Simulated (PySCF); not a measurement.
By single points with PBE0-D3(BJ)/def2-SVP, the state of multiplicity 3 lies within 0.02 eV of this one, so their order isn't settled. The geometry has D4d symmetry (within 0.05 Å) and had no frequency check at the DFT level, so a distortion to lower symmetry isn't ruled out.

Delta-SCF ions had no search for a lower state. 

**C8MgO8 (charge 0, multiplicity 1)**

All values below come from PBE0-D3(BJ)/def2-SVP (PySCF).

The HOMO is -4.10 eV, the dipole moment comes out as 0.00 D and the LUMO comes out as -2.46 eV. The HOMO–LUMO gap comes out as 1.64 eV and the vertical ionisation energy (Delta-SCF) is 5.62 eV. The charge on the central atom (Mulliken) is -0.48 e, the charge on the central atom (meta-Löwdin) comes out as 1.30 e and the total energy comes out as -1104.7369 Ha. The cost is about 19 core-minutes (a rough figure).

Bond lengths (Å): Mg1–C2 2.335, Mg1–C4 2.334, Mg1–C6 2.334, Mg1–C8 2.335, Mg1–C10 2.334, Mg1–C12 2.335, Mg1–C14 2.334, Mg1–C16 2.335, C2–O3 1.139, C4–O5 1.139, C6–O7 1.139, C8–O9 1.139, C10–O11 1.139, C12–O13 1.139, C14–O15 1.139, C16–O17 1.139. Angles (°): C2–Mg1–C4 71.1, C2–Mg1–C6 110.6, C2–Mg1–C8 71.1, C2–Mg1–C10 81.1, C2–Mg1–C12 143.3, C2–Mg1–C14 143.3, C2–Mg1–C16 81.1, C4–Mg1–C6 71.1, C4–Mg1–C8 110.6, C4–Mg1–C10 81.1, C4–Mg1–C12 81.1, C4–Mg1–C14 143.3, C4–Mg1–C16 143.3, C6–Mg1–C8 71.1, C6–Mg1–C10 143.3, C6–Mg1–C12 81.2, C6–Mg1–C14 81.2, C6–Mg1–C16 143.3, C8–Mg1–C10 143.3, C8–Mg1–C12 143.3, C8–Mg1–C14 81.1, C8–Mg1–C16 81.1, C10–Mg1–C12 71.1, C10–Mg1–C14 110.6, C10–Mg1–C16 71.1, C12–Mg1–C14 71.1, C12–Mg1–C16 110.6, C14–Mg1–C16 71.1, Mg1–C2–O3 175.6, Mg1–C4–O5 175.6, Mg1–C6–O7 175.6, Mg1–C8–O9 175.5, Mg1–C10–O11 175.6, Mg1–C12–O13 175.7, Mg1–C14–O15 175.6, Mg1–C16–O17 175.6.
Charge 0, spin multiplicity 1.
